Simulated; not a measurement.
The cluster Zr2C2, relaxed as a singlet with RKS PBE0-D4/def2-TZVP, starting from the GFN1-xTB geometry. Force threshold 0.02 eV/Å.

In the def2 sets Zr takes a core potential; there is no spin–orbit coupling. Another isomer (singlet) lies 0.05 eV lower at PBE0-D4/def2-TZVP; other spin states weren't run for this one.

Start:

```tsv
atom	x (Å)	y (Å)	z (Å)
Zr1	-0.7206	0.8437	-0.0904
Zr2	1.3983	-1.2336	-0.0772
C3	-1.9188	-0.1322	1.2202
C4	1.2410	0.5222	-1.0525
```

```csv
step,energy (eV),largest force component (eV/Å),SCF passes
1,-4621.6466,3.759,63
2,-4622.7310,2.280,41
3,-4623.4132,1.952,42
4,-4624.1387,2.523,41
5,-4624.9891,2.997,44
6,-4626.0076,2.341,42
7,-4626.3703,0.451,41
8,-4626.3901,0.056,26
9,-4626.3902,0.006,28
```

Force components are those of the run's own axes.

End:

```xyz
4

Zr   -0.786    1.154   -0.239
Zr    0.786   -1.153    0.239
C    -0.952   -0.473    0.853
C     0.952    0.473   -0.854
```

Bonds formed: Zr2–C3 (atoms count from 1).

No frequencies were taken in this run, so the end may be a saddle point.

It took 19 s on 4 threads of Arm Neoverse V1 on a shared host.
